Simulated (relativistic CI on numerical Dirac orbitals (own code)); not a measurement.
# Electric-dipole lines of Lv⁵²⁺

Computed by Dirac-Coulomb-Breit CI, KLI orbitals optimised for each configuration, model QED (radiative potential, 1s self-energy scaled to tabulated hydrogen-like ionisation energies up to Z = 110 and extrapolated), unscaled Slater integrals (own radial code, finite nucleus).

Configurations in the expansion (outside the closed core [Kr] 4d10): 4f¹⁴5s²5p², 4f¹⁴5s²5p5d, 4f¹⁴5s5p³, 4f¹⁴5s²5d², 4f¹⁴5p⁴, 4f¹⁴5s²5p5f, 4f¹⁴5s5p²5d, 4f¹⁴5s²5p5g, 4f¹⁴5s²5f², 4f¹⁴5s5p²5f, 4f¹⁴5p²5d², 4f¹²5s²5p⁴, 4f¹⁴5s²5d5f, 4f¹⁴5s5p²5g, 4f¹⁴5s²5p6s, 4f¹⁴5s²5g², 4f¹³5s²5p³, 4f¹⁴5s5p5d², 4f¹⁴5p³5d, 4f¹⁴5s²5d6s, 4f¹³5s5p⁴, 4f¹⁴5p²5f², 4f¹⁴5s²5d5g, 4f¹⁴5s²5p6p, 4f¹⁴5s5p5d5f, 4f¹⁴5p³5f, 4f¹⁴5s²5f6s, 4f¹⁴5p²5g², 4f¹⁴5s²5f5g, 4f¹⁴5s5p5d6s, 4f¹³5s²5p5d², 4f¹⁴5s²5p6d, 4f¹⁴5p³6s, 4f¹⁴5s5p²6s, 4f¹³5s5p³5d, 4f¹³5s²5p²5d. Levels of other configurations are missing.

```tsv
λ vac (Å)	Lower	Upper	A (s⁻¹)	log gf	S velocity/length
22.612	4f¹³5s²5p³ ³F4 [29]	4f¹³5s²5p²5d ³F°4 [335]	1.33e+13	0.96	1.00
22.616	4f¹³5s²5p³ ³G5 [26]	4f¹³5s²5p²5d ³G°5 [324]	1.54e+13	1.11	1.00
22.680	4f¹⁴5s²5p5d ³F°2 [6]	4f¹⁴5s²5d² ³F2 [89]	1.01e+13	0.59	1.01
22.708	4f¹³5s²5p³ ³D2 [27]	4f¹³5s²5p²5d ³F°3 [323]	1.38e+13	0.87	1.01
22.711	4f¹³5s²5p³ ³F3 [28]	4f¹³5s²5p²5d ³G°4 [325]	1.45e+13	1.00	1.01
22.712	4f¹³5s²5p³ ³G5 [26]	4f¹³5s²5p²5d ³F°4 [321]	1.39e+13	0.98	1.02
22.725	4f¹³5s²5p³ ³F4 [29]	4f¹³5s²5p²5d ³G°5 [331]	1.35e+13	1.06	1.00
22.731	4f¹³5s²5p³ ³G5 [26]	4f¹³5s²5p²5d ³H°6 [319]	1.21e+13	1.09	1.00
22.878	4f¹⁴5s5p²5d ³D2 [11]	4f¹⁴5s5p5d² ³D°2 [142]	1.76e+13	0.84	0.98
22.905	4f¹⁴5s²5p² ³P0 [1]	4f¹⁴5s²5p5d ³D°1 [7]	1.50e+13	0.55	0.99
22.908	4f¹⁴5s²5p² ³P1 [2]	4f¹⁴5s²5p5d ³P°1 [33]	9.19e+12	0.34	0.99
22.968	4f¹⁴5s5p³ ¹P°1 [5]	4f¹⁴5s5p²5d ³F2 [62]	1.02e+13	0.61	1.01
23.002	4f¹⁴5s²5p5f ³G4 [25]	4f¹⁴5s²5d5f ³H°5 [270]	1.01e+13	0.94	1.02
23.013	4f¹⁴5s²5p5d ³P°2 [8]	4f¹⁴5s²5d² ³P2 [109]	8.62e+12	0.53	1.01
23.015	4f¹⁴5s²5p² ³P1 [2]	4f¹⁴5s²5p5d ³D°2 [30]	5.50e+12	0.34	0.99
23.021	4f¹⁴5s5p³ ³P°2 [4]	4f¹⁴5s5p²5d ³D2 [58]	1.04e+13	0.62	1.01
23.061	4f¹⁴5s5p²5d ³D3 [14]	4f¹⁴5s5p5d² ³F°4 [173]	1.16e+13	0.92	0.98
23.071	4f¹⁴5s²5p² ¹D2 [3]	4f¹⁴5s²5p5d ³F°3 [32]	9.55e+12	0.73	0.99
23.082	4f¹⁴5s5p³ ¹P°1 [5]	4f¹⁴5s5p²5d ³D1 [61]	1.33e+13	0.50	1.02
23.098	4f¹⁴5s²5p5d ³F°3 [9]	4f¹⁴5s²5d² ¹G4 [107]	1.02e+13	0.87	1.01
23.102	4f¹⁴5s5p²5d ³D3 [14]	4f¹⁴5s5p5d² ³D°3 [172]	1.14e+13	0.81	0.97
23.103	4f¹⁴5s5p²5d ³D2 [15]	4f¹⁴5s5p5d² ³G°3 [181]	1.12e+13	0.80	0.98
23.112	4f¹⁴5s5p³ ³P°2 [4]	4f¹⁴5s5p²5d ³D3 [56]	7.34e+12	0.61	1.02
23.150	4f¹⁴5s5p³ ³D°3 [17]	4f¹⁴5s5p²5d ³F4 [253]	8.13e+12	0.77	1.02
23.171	4f¹⁴5s²5p² ¹D2 [3]	4f¹⁴5s²5p5d ³D°2 [30]	7.03e+12	0.45	0.99
23.205	4f¹⁴5s²5p5f ³G3 [18]	4f¹⁴5s²5d5f ³H°4 [254]	1.13e+13	0.91	1.01
23.210	4f¹⁴5s²5p5d ³F°3 [9]	4f¹⁴5s²5d² ³F3 [105]	6.14e+12	0.54	1.01
23.359	4f¹⁴5s²5p5d ³D°1 [7]	4f¹⁴5s²5d² ³F2 [89]	1.15e+13	0.67	1.01
25.811	4f¹⁴5s²5p5d ³F°3 [9]	4f¹⁴5s5p²5d ¹F3 [88]	5.24e+12	0.56	0.98
25.823	4f¹⁴5s²5p² ³P1 [2]	4f¹⁴5s5p³ ³S°1 [21]	7.44e+12	0.35	0.98
25.905	4f¹⁴5s²5p5d ³F°2 [6]	4f¹⁴5s5p²5d ³G3 [60]	5.66e+12	0.60	0.98
25.960	4f¹⁴5s5p²5d ³D2 [11]	4f¹⁴5p³5d ³F°3 [110]	5.46e+12	0.59	1.00
26.001	4f¹⁴5s²5p² ¹D2 [3]	4f¹⁴5s5p³ ¹D°2 [22]	8.59e+12	0.64	0.98
26.068	4f¹⁴5s²5p5d ³D°1 [7]	4f¹⁴5s5p²5d ³F2 [62]	8.57e+12	0.64	0.97
26.285	4f¹⁴5s²5p5d ³F°3 [9]	4f¹⁴5s5p²5d ³F4 [84]	3.72e+12	0.54	0.98
26.421	4f¹⁴5s²5p5d ³P°2 [8]	4f¹⁴5s5p²5d ³D3 [82]	6.70e+12	0.69	0.98
43.335	4f¹⁴5s²5p5d ³F°2 [6]	4f¹⁴5s²5p5f ³G3 [18]	1.75e+12	0.54	0.99
48.717	4f¹⁴5s²5p² ³P2 [12]	4f¹⁴5s²5p5d ³D°3 [43]	2.47e+12	0.79	0.99
48.821	4f¹⁴5s5p³ ³D°3 [17]	4f¹⁴5s5p²5d ³F4 [84]	1.55e+12	0.70	1.00
49.635	4f¹⁴5s²5p5d ³D°3 [43]	4f¹⁴5s²5d² ³F4 [143]	3.42e+12	1.06	0.99
49.874	4f¹⁴5s²5p² ³P1 [2]	4f¹⁴5s²5p5d ³P°2 [8]	1.25e+12	0.37	0.99
50.133	4f¹⁴5s5p³ ³P°2 [4]	4f¹⁴5s5p²5d ³D3 [14]	1.10e+12	0.46	1.00
50.465	4f¹⁴5s²5p² ¹D2 [3]	4f¹⁴5s²5p5d ³F°3 [9]	1.15e+12	0.49	1.00
51.413	4f¹⁴5s²5p5d ³P°2 [8]	4f¹⁴5s²5p5f ³D3 [24]	1.26e+12	0.54	0.99
51.525	4f¹⁴5s²5p5d ³F°3 [9]	4f¹⁴5s²5p5f ³G4 [25]	1.15e+12	0.61	0.99
```

Terms are leading LS components. Brackets give the number of a level in order of energy, since labels repeat. The list gives strong lines, with weight on those to low levels, among the lowest 400 of 3099 levels, so that lines to higher ones, which can be the strongest, are missing. Levels whose partners in the same complex of configurations lie outside the list can be far off, and so can their lines. Rates are taken at the computed energies, electric ones in the length gauge. A velocity-to-length ratio far from 1 marks an uncertain rate.

At this charge energies of transitions that change n are usually good to better than 1 %, and those within a shell (Δn = 0) to a few per cent.

Problem. From the table, what is the radiative lifetime of 4f¹⁴5s²5d² ³F2?

Solution. The listed rates from this level add up to about 2.16e+13 s⁻¹, 98 % of its decay; with all channels τ = 4.57e-14 s.

LS names give the leading component of a level, which can be under half, so a name can repeat, a term be missing and a line seem to break the LS rules.

The run behind this took 5.7 s on one thread (processor not recorded).
